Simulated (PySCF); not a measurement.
HFMg, singlet, at a GFN2-xTB geometry (such geometries of metal compounds can be far from the true shape).

The PySCF input:
```python
from pyscf import gto, scf, solvent

mol = gto.Mole()
mol.atom = '''
    Mg   -0.000000   -0.000000   -0.621154
    H    -0.000000   -0.000000   -2.149800
    F     0.000000    0.000000    1.067072
'''
mol.basis = 'def2-svpd'
mol.charge = 0
mol.spin = 0
mol.verbose = 4
mol.build()

mf = scf.RHF(mol)
mf = mf.PCM()
mf.with_solvent.method = 'IEF-PCM'
mf.with_solvent.eps = 35.688
mf.with_solvent.lebedev_order = 11
mf.kernel()
```

**Question.** What does this run give for the number of basis functions, Mulliken (on the basis functions themselves) charges in atom order, total energy, nuclear repulsion energy, HOMO-LUMO gap, HOMO energy?

**Answer.** 
| Quantity | Value |
|---|---|
| number of basis functions | 52 |
| Mulliken (on the basis functions themselves) charges in atom order | Mg1 1.33, H2 -0.30, F3 -1.03 |
| total energy | -299.5525 Eh |
| nuclear repulsion energy | 39.4874 Eh |
| HOMO-LUMO gap | 12.64 eV |
| HOMO energy | -11.26 eV |
